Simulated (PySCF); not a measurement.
Work out the structure from these simulated measurements.

Formula: C7H16Si2.

* 13C NMR: chemical shifts (computed TMS as zero) by class: 155.7 (1 C), 123.8 (1 C), 48.7 (1 C), 33.8 (1 C), 22.7 (1 C), 10.3 (1 C), 9.9 (1 C) ppm [GIAO PBE0/pcSseg-1]
* 1H NMR: chemical shifts (computed TMS as zero) by class: 5.25 (1 H), 5.21 (1 H), 4.79 (1 H), 4.64 (1 H), 3.85 (3 H), 3.48 (1 H), 2.32 (1 H), 2.12 (3 H), 1.67 (1 H), 1.22 (1 H), 0.85 (1 H), 0.80 (1 H) ppm [GIAO PBE0/pcSseg-1]
* NMR, other nuclei: isotropic shieldings of nuclei other than C and H, by class: 377 (1 Si), 416 (1 Si) ppm [GIAO PBE0/pcSseg-1]
* Rotational structure: rotational constants A, B, C: 1.432, 0.933, 0.681 GHz [GFN2-xTB]
* Dipole: 0.94 D [PBE0/pcSseg-1]

Electronic properties: PySCF, gas phase, density fitting. Levels stand in brackets. The structure is a single GFN2-xTB conformer in the gas phase; no vibrational or solvent corrections. GFN2-xTB frequencies show an imaginary mode (36i cm⁻¹), so this geometry is no minimum at that level. NMR classes are plain means over equivalent atoms (diastereotopic ones count apart unless rotation or inversion swaps them), as if these changed places fast.

**Question.** Propose a structure and show how it fits.

**Answer.** Numbering: `[CH2:1]=[C:2]([CH3:3])[C@@H:4]1[CH2:5][SiH2:6][C@@H:7]1[CH2:8][SiH3:9]`. Its formula, C7H16Si2, gives 2 degrees of unsaturation: 1 ring and 1 π bond in the structure found. 7 carbons fall into 7 classes; from least to most shielded: fully substituted alkene carbon [C2] (155.7 ppm), terminal =CH2 carbon [C1] (123.8 ppm), allylic carbon [C4] (48.7 ppm), ring sp3 carbon bound to silicon [C7] (33.8 ppm), allylic carbon [C3] (22.7 ppm), chain sp3 carbon bound to silicon [C8] (10.3 ppm), ring sp3 carbon bound to silicon [C5] (9.9 ppm). Hydrogen classes from least to most shielded: 1 H on a terminal =CH2 carbon, C1 (5.25 ppm), 1 H on a terminal =CH2 carbon, C1 (5.21 ppm), 1 H on an SiH2 silicon, Si6 (4.79 ppm), 1 H on an SiH2 silicon, Si6 (4.64 ppm), 3 H on an SiH3 silicon, Si9 (3.85 ppm, a mean of values up to 0.6 ppm apart in this geometry), 1 H on an allylic carbon, C4 (3.48 ppm), 1 H on an sp3 carbon bound to silicon, C7 (2.32 ppm), 3 H on an allylic carbon, C3 (2.12 ppm), 1 H on an sp3 carbon bound to silicon, C5 (1.67 ppm), 1 H on an sp3 carbon bound to silicon, C5 (1.22 ppm), 1 H on an sp3 carbon bound to silicon, C8 (0.85 ppm), 1 H on an sp3 carbon bound to silicon, C8 (0.80 ppm). The other shieldings belong to: 377 ppm, SiH2 silicon [Si6]; 416 ppm, SiH3 silicon [Si9]. The optimised geometry has point group C1 and is an asymmetric top. Structure: `C=C(C)[C@@H]1C[SiH2][C@@H]1C[SiH3]`. Computed isomers that give other values at the same levels: `C[SiH](C)CCC#CC[SiH3]` (13C chemical shifts (computed TMS as zero) by class: 88.8 (1 C), 84.7 (1 C), 18.0 (1 C), 17.8 (1 C), -0.2 (1 C), -0.5 (2 C) ppm); `C=CC[C@H](C)/C([SiH3])=C\[SiH3]` (13C chemical shifts (computed TMS as zero) by class: 176.8 (1 C), 146.9 (1 C), 140.9 (1 C), 121.7 (1 C), 49.1 (1 C), 46.2 (1 C), 23.8 (1 C) ppm); `C1CCC([SiH]2C[SiH2]C2)C1` (13C chemical shifts (computed TMS as zero) by class: 31.5 (2 C), 30.4 (1 C), 27.8 (2 C), -4.1 (2 C) ppm). The assignments are read from this structure; whether some other isomer fits the data as well wasn't checked. The mirror image fits equally.

Shape of the structure used: `[CH2:1]=[C:2]([CH3:3])[C@@H:4]1[CH2:5][SiH2:6][C@@H:7]1[CH2:8][SiH3:9]`: C1–C2–C4–C5 -139°, Si6–C7–C8–Si9 180°.

Time and hardware: 4 timed runs behind this (PBE0/pcSseg-1 NMR shielding; inputs of 25 atoms) took 40 s to 3.7 min of wall time each, on one thread of various AMD EPYC, Arm Neoverse and Intel Xeon processors. The hosts were shared, so the times are rough.
